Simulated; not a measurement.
`C#CB(F)F` + CH₃OH → `COB(F)F` + acetylene  (ligand exchange at a B–C bond)

Calculated with an electronic-structure code (gas phase, PBE0-D4/def2-TZVP geometries, no zero-point term in ΔE). CBS: MP2 limit from def2 TZ/QZ plus the TZ coupled-cluster correction, frozen cores. This one scheme is used for every species. Functionals use def2-TZVPP. One conformer a species, not always the lowest.

CCSD(T)/CBS gives -92.3 kJ/mol.

Question: Another level gave -91.8 kJ/mol. Which?
A. r2SCANh/def2-TZVPP
B. revPBE-D4/def2-TZVPP
C. BLYP/def2-TZVPP
D. CAM-B3LYP-D4/def2-TZVPP

Answer: A. r2SCANh -91.8, BLYP -84.3, revPBE-D4 -79.5, CAM-B3LYP-D4 -97.3 kJ/mol.

Largest T1 diagnostic among the species: 0.014.

In def2-TZVPP, CCSD(T) changes the Hartree–Fock value by +9.7 kJ/mol (the triples alone add +2.0 kJ/mol) and MP2 changes it by +11.3 kJ/mol. From PBE to PBE0 (25 % exact exchange), in def2-TZVPP and without D4, ΔE moves by −6.1 kJ/mol.

CCSD(T)/CBS has its own doubt, a few kJ/mol and more with outer-core shells, so smaller differences from it don't rank the levels.

Wall times of runs on species here (4 to 8 atoms): revPBE-D4/def2-TZVPP single point (4 runs), 0.3 to 2 s each; PBE0-D4/def2-TZVP vibrational analysis (4 runs), 6 s to 1.9 min each. They ran on 2 threads (processor not recorded). The program was a development build.
